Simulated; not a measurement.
## Ligand exchange: C3H6F2O + C2H6F2Si → C2H3F3O + C3H9FSi

Gas-phase species: C3H6F2O `CC(F)OCF`, singlet; C2H6F2Si `CC[SiH](F)F`, singlet; C2H3F3O `FCOC(F)F`, singlet; C3H9FSi `CC[SiH](C)F`, singlet. The partners trade CH3 for F: C–CH3 and Si–F bonds give way to C–F and Si–CH3.

Shapes, held fixed at every level: PBE0-D4/def2-TZVP. Flexible molecules stand in one conformer, not always the lowest. Programs: an electronic-structure code. Electronic energies: no zero-point or thermal term.

Q: Estimate ΔE of this reaction.

A: The highest level, CCSD(T)/CBS estimate, gives ΔE = +173.5 kJ/mol; the levels span +161.0 to +173.5. The column of differences is taken from that level and isn't an error. No measured value is set beside it here. The CBS estimate extrapolates MP2 from def2-TZVPP and def2-QZVPP and adds CCSD(T) − MP2 in the triple-zeta set, cores frozen.

| level | kind | ΔE (kJ/mol) | less CCSD(T)/CBS estimate |
| --- | --- | --- | --- |
| HF/def2-TZVPP | Hartree–Fock | +171.0 | -2.5 |
| r2SCAN-D4/def2-TZVPP | meta-GGA | +161.0 | -12.5 |
| wB97X-V/def2-TZVPP | range-separated hybrid | +161.8 | -11.7 |
| B2PLYP/def2-TZVPP | double hybrid | +170.2 | -3.3 |
| MP2/def2-TZVPP | perturbation theory | +173.1 | -0.4 |
| CCSD(T)/def2-TZVPP | coupled cluster or CI | +167.2 | -6.3 |
| CCSD/def2-TZVPP | coupled cluster or CI | +169.0 | -4.5 |
| CCSD(T)/CBS estimate | coupled cluster or CI | +173.5 | 0.0 |

Run times: 23 timed runs behind this (inputs of 9 to 14 atoms) took 1.9 s to 3.4 min of wall time each (median 8 s), on 4 threads of various AMD EPYC and Arm Neoverse processors (where recorded). Among them: r2SCAN-D4/def2-TZVPP single point (4 runs), 1.9 to 5.5 s each; CCSD(T)/def2-TZVPP single point (4 runs), 75 s to 3.4 min each. Each time covers all that its run computed. Some hosts were shared, so the times are rough. The program was a development build.
